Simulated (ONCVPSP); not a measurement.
**uranium: variants of one ONCV potential**

Base potential:

- Element: uranium
- Generator: ONCVPSP 4.0.1
- Type: optimised norm-conserving Vanderbilt (ONCV)
- Functional: PBE
- Relativity: non-relativistic
- Frozen core: [Xe] 4f14 5d10
- Valence charge: 14
- Reference configuration: 5f3 6s2 6p6 6d1 7s2
- Partial waves: 6s+7s: rc 2.70 bohr, ncon 4, nbas 7, qcut 4.8 1/bohr, 2 projectors; 6p: rc 2.35 bohr, ncon 4, nbas 7, qcut 6.9 1/bohr, 1 projector; 6d: rc 2.85 bohr, ncon 3, nbas 6, qcut 3.1 1/bohr, 2 projectors, debl 3.1 Ha; 5f: rc 1.85 bohr, ncon 3, nbas 8, qcut 10.5 1/bohr, local
- Local potential: the f channel
- Core correction: Teter function fitted to the true core (icmod 2), fcfact 0.5

Cutoffs, loose and tight: the cutoffs (Ha) at which the residual kinetic energy of the hardest occupied pseudo-wave falls to 1 and 0.1 mHa per electron. They do not see the model core or the augmentation charge, which bear on the density cutoff. Test errors are all-electron minus pseudo excitation energies from the reference, over the configurations 5f3 6s2 6p6 6d1 7s1; 5f3 6s2 6p6 6d1 7s0; 5f3 6s2 6p6 6d0 7s0; 5f2 6s2 6p6 6d2 7s1. A dash means not determined; rows that change the core or the reference have their own tests. The largest error is taken over the tests solved by every variant that gives reliable tests at all: 5f3 6s2 6p6 6d0 7s0; 5f3 6s2 6p6 6d1 7s0; 5f3 6s2 6p6 6d1 7s1.

A true bound ghost makes a file unfit for plane-wave use even where its test errors are small: the radial tests pick states by their node count and pass the ghost by.

```tsv
change	outcome	cutoff, loose	cutoff, tight	bound ghosts	GHOST(+) flags above zero	largest test error (meV)
base	generated	38 Ha	43 Ha	s, p	d	+3.9
p: qcut 4.4	generated	38 Ha	43 Ha	s, p	d	+3.9
p: qcut 5.7	generated	38 Ha	43 Ha	s, p	d	+3.9
p: qcut 6.4	generated	38 Ha	43 Ha	s, p	d	+3.9
p: qcut 7.9	failed: ERROR pspot: first pseudo wave function has node, program will stop	–	–	–	–	–
p: qcut 9.2	failed: ERROR pspot: first pseudo wave function has node, program will stop	–	–	–	–	–
p: qcut 10.2	failed: ERROR pspot: first pseudo wave function has node, program will stop	–	–	–	–	–
```

Reading the sweep of the qcut of the p channel (base included, trends over the rows without a ghost): Bound ghosts are found at 4.4, 5.7, 6.4, 6.9 1/bohr. Every judged row has one, so this setting neither creates nor removes them. The generation fails at 7.9, 9.2, 10.2 1/bohr.

Timing: 7 timed runs behind this (3 unconverged or failed) lasted 0.77 to 6 s of wall time each (median 5.5 s), on one thread (processor not recorded).
